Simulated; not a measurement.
Values are calculated unless marked as measured or tabulated.
Species: the astatine ion At3.375+. Configuration: [Xe] 4f14 5d10 6s1.625 6p2 (fractional occupations, a model configuration).

Code: a radial shooting solver on a logarithmic mesh with Libxc functionals. Model: Dirac Kohn-Sham, PBE, spin-unpolarised, spherical densities, point nucleus; open shells fill j = l - 1/2 first.

Energy parts (eV):
part                       energy
total                  -623822.65
kinetic                 736873.54
electron-nucleus      -1584915.50
Hartree                 235502.57
exchange-correlation    -11283.26

Orbitals (lengths in bohr, moments of r in powers of bohr; r(90%) holds 90 % of the orbital's charge):
| orbital | occ. | eigenvalue (eV) | r(90%) |
|---|---|---|---|
| 1s1/2 | 2 | -95793.03 | 0.0281 |
| 2s1/2 | 2 | -17377.30 | 0.100 |
| 2p1/2 | 2 | -16708.89 | 0.0872 |
| 2p3/2 | 4 | -14108.10 | 0.0995 |
| 3s1/2 | 2 | -4265.044 | 0.244 |
| 3p1/2 | 2 | -3963.122 | 0.235 |
| 3p3/2 | 4 | -3376.794 | 0.259 |
| 3d3/2 | 4 | -2886.913 | 0.233 |
| 3d5/2 | 6 | -2763.670 | 0.239 |
| 4s1/2 | 2 | -1030.660 | 0.520 |
| 4p1/2 | 2 | -898.3127 | 0.527 |
| 4p3/2 | 4 | -751.8844 | 0.576 |
| 4d3/2 | 4 | -537.8566 | 0.595 |
| 4d5/2 | 6 | -510.5606 | 0.610 |
| 4f5/2 | 6 | -231.6889 | 0.653 |
| 4f7/2 | 8 | -225.1933 | 0.662 |
| 5s1/2 | 2 | -219.9820 | 1.12 |
| 5p1/2 | 2 | -172.7360 | 1.20 |
| 5p3/2 | 4 | -142.8745 | 1.32 |
| 5d3/2 | 4 | -75.6638 | 1.62 |
| 5d5/2 | 6 | -71.6951 | 1.67 |
| 6s1/2 | 1.625 | -50.7482 | 2.61 |
| 6p1/2 | 2 | -38.7959 | 2.99 |
| 6p3/2 | 0 | -34.4422 | 3.28 |

The highest occupied level is 6p1/2 at -38.796 eV. Summed over all electrons, <r^2> = 43.49 bohr^2, which gives a Langevin (diamagnetic) susceptibility term of -34.4 x 10^-6 cm^3/mol. The density falls to 0.001 e/bohr^3 at r = 3.59 bohr.

The run behind this took 0.15 s on one thread (processor not recorded).
